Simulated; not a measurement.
Reactions of `CC[SiH2]C#N`.

Isolated molecules relaxed with PBE0-D4/def2-TZVP; ΔE leaves out vibrations. CCSD(T)/CBS is the MP2 limit (def2-TZVPP, def2-QZVPP) plus CCSD(T) − MP2 in def2-TZVPP, frozen cores. This one scheme is used for every species. Triplets are unrestricted, without spin–orbit coupling. def2 core potentials past Kr. For I outer-core shells are correlated without core-valence functions, which leaves a few kJ/mol of doubt a bond. One conformer a species, not always the lowest.

| reaction | CCSD(T)/CBS(def2) (kJ/mol) |
| --- | --- |
| `CC[SiH2]C#N` + `NN` → `CCNN` + `N#C[SiH3]` | 56 |
| `CC[SiH2]C#N` → `NC1=C[SiH2]C1` | 84 |
| `CC[SiH2]C#N` → `C[SiH2]C#N` + `[CH2]` (triplet) | ? |
| `CC[SiH2]C#N` + SiH₄ → `CC[SiH2][SiH3]` + `C#N` | 48 |
| `CC[SiH2]C#N` + HI → `CC[SiH2]I` + `C#N` | -48 |
| `CC[SiH2]C#N` + H₂ → `N#C[SiH3]` + `CC` | -19 |
| `CC[SiH2]C#N` + HCl → `N#C[SiH2]Cl` + `CC` | ? |
| `CC[SiH2]C#N` + CH₃OH → `CO[SiH2]C#N` + `CC` | -97 |
| `CC[SiH2]C#N` → `C[SiH](C)C#N` | -59 |
| `CC[SiH2]C#N` + `O=CO` → `N#COC=O` + `CC[SiH3]` | ? |

(1) Fill in the missing values. (Best estimate.)

Largest T1 diagnostic: 0.017, for `N#COC=O`.

Answers

(1) The calculation gave: `CC[SiH2]C#N` → `C[SiH2]C#N` + `[CH2]` (triplet): +426.0 kJ/mol; `CC[SiH2]C#N` + HCl → `N#C[SiH2]Cl` + `CC`: -87.2 kJ/mol; `CC[SiH2]C#N` + `O=CO` → `N#COC=O` + `CC[SiH3]`: +176.2 kJ/mol.

Wall times of runs on species here (2 to 14 atoms): PBE0-D4/def2-TZVPP single point (22 runs), 0.05 to 3.9 s each; PBE0-D4/def2-TZVP vibrational analysis (21 runs), 0.15 s to 3.2 min each. They ran on 2 to 4 threads of various AMD EPYC and Arm Neoverse processors (where recorded). Some hosts were shared, so the times are rough. The program was a development build.
